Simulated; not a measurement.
Born–Oppenheimer molecular dynamics of CH$_{4}$BNSSi (9 atoms, charge 0, multiplicity 1). It starts from a relaxed structure.

Level of theory: UKS PBE0-D4/STO-3G.

```
ensemble             : NVT, Langevin thermostat
time step            : 1 fs
steps asked          : 363
set temperature      : 400 K
friction             : 0.005 /fs
temperature schedule : 90 steps to 400 K, then 272 steps to 1200 K
seed                 : 715636
```

First frame:

```xyz
9
Properties=species:S:1:pos:R:3
B -1.265 0.653 0.560
Si 0.216 -0.608 0.790
S 0.928 -1.471 -1.057
C 1.170 0.008 -1.878
N 1.351 1.022 -2.486
H -1.759 0.861 -0.483
H -1.693 1.219 1.495
H -0.196 -1.748 1.579
H 1.337 0.017 1.462
```

Task: How far do the bonds stretch over the last three quarters of this one trajectory? (Pairs bonded in most of those frames.)

Result: 
| bond | mean (Å) | spread (Å) | shortest | longest |
| --- | --- | --- | --- | --- |
| B1–Si2 | 1.965 | 0.038 | 1.89 | 2.06 |
| B1–H6 | 1.181 | 0.056 | 1.05 | 1.30 |
| B1–H7 | 1.180 | 0.050 | 1.09 | 1.28 |
| Si2–S3 | 2.167 | 0.037 | 2.10 | 2.25 |
| Si2–H8 | 1.448 | 0.017 | 1.41 | 1.48 |
| Si2–H9 | 1.455 | 0.043 | 1.38 | 1.52 |
| S3–C4 | 1.720 | 0.037 | 1.65 | 1.81 |
| C4–N5 | 1.198 | 0.012 | 1.17 | 1.23 |

Mean temperature of the second half: 459 K. The schedule's set-point averaged 937 K over the second half and the system 459 K, so it lags behind the ramp. A run of 0.36 ps of so small a system gives no equilibrium averages. Limits of this set-up: minimal basis.

The run took 16 min on 1 thread of Arm Neoverse V2, with other jobs on the host, peak memory 0.13 GiB.
